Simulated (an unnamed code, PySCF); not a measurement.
Gas-phase reaction R1 → P1, each structure at its B3LYP-D3(BJ)/def2-TZVP stationary point, reached from a drawn start; harmonic modes at that level show minima.
R1, BFH6OSn (SMILES B[O][SnH3].F) (charge 0, multiplicity 1, Z-matrix in Å and degrees):
```
O
B 1 1.3466
H 2 1.1959 1 118.09
H 2 1.2007 3 121.56 1 180.00
H 1 1.6373 2 126.97 3 0.01
F 5 0.9512 1 162.66 2 -179.99
Sn 1 2.0328 2 127.65 3 -179.99
H 7 1.6986 1 103.60 2 -119.96
H 7 1.6987 8 114.85 1 112.25
H 7 1.7039 8 114.39 9 135.20
```
P1, BFH6OSn (SMILES BO.[F][SnH3]) (charge 0, multiplicity 1):
| atom | x (Å) | y (Å) | z (Å) |
|---|---|---|---|
| Sn | -1.0887 | -0.9204 | -1.0364 |
| H | -1.2262 | -2.1821 | -2.1796 |
| H | -1.1932 | 0.6328 | -1.7154 |
| H | -2.0332 | -1.1844 | 0.3554 |
| F | 0.7667 | -1.1221 | -0.4440 |
| B | 1.2705 | 0.9927 | 0.7139 |
| H | 1.4649 | 1.5091 | -0.3410 |
| H | 2.1473 | 0.5358 | 1.3816 |
| O | -0.0044 | 1.0704 | 1.1982 |
| H | -0.1039 | 0.6683 | 2.0675 |

P less R. No zero-point or thermal terms; no spin–orbit coupling. One arrangement of each flexible species, with no search for the lowest. No counterpoise correction.

Correlated levels freeze the cores. In cc and def2 sets filled d and f shells under p-block atoms count as core. CBS: X⁻³ extrapolation of the correlation energy, Hartree–Fock from the larger set.

The values were computed with the unnamed code with Gaussian orbitals; PySCF for the D3/D4 terms. All values are computed, each at the level named. Elements past Kr take the def2 small-core potentials, without spin–orbit coupling.

Predict the reaction energy from CAM-B3LYP-D3(BJ)/def2-TZVPPD.

-2.8 kcal/mol

Predict the reaction energy from MP2/CBS(def2-TZVPPD, def2-QZVPPD) + ΔCCSD(T)/def2-TZVPPD.

-3.4 kcal/mol

Give the reaction energy at the level CCSD(T)/def2-TZVPPD.

-3.0 kcal/mol
